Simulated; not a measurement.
Starting geometry of a relaxation: Ti(O)2 (intended: bonds Ti1–O2, Ti1–O3), positions of Ti1 and O2 exchanged.

```xyz
3

Ti     1.2312     0.2377    -1.0214
O     -0.0001     0.0000    -0.0001
O     -1.2311    -0.2377     1.0215
```
Charge 0, spin multiplicity 3.

Problem. What does the optimisation end at, by PBE/def2-TZVP, unrestricted?

Solution. After 6 energy evaluations the energy has fallen by 25.4 kcal/mol and it rearranges. Against the start: Newly counted as bonds: O2–O3 (1.62 → 1.30 Å). The end point (C∞v): minimum.

Final geometry:
```xyz
3

Ti     1.2008     0.2318    -0.9963
O     -0.1062    -0.0205     0.0881
O     -1.0947    -0.2113     0.9082
```

Another start of this set ends 75.5 kcal/mol lower at this level (the intended structure, bonds Ti1–O2, Ti1–O3; C2v). <S²> is 2.14 against 2.00 for a pure state. The multiplicity was held at 3; other spin states were not compared, and one may lie lower. Bonds are judged by distance (1.2 times the sum of covalent radii, 1.32 for bridging hydrogen, 1.5 where pieces are held stiffly; atoms across a flat four-ring of two O, N, S or halogen bridges, and doubly bridged s-block atoms, are not joined).
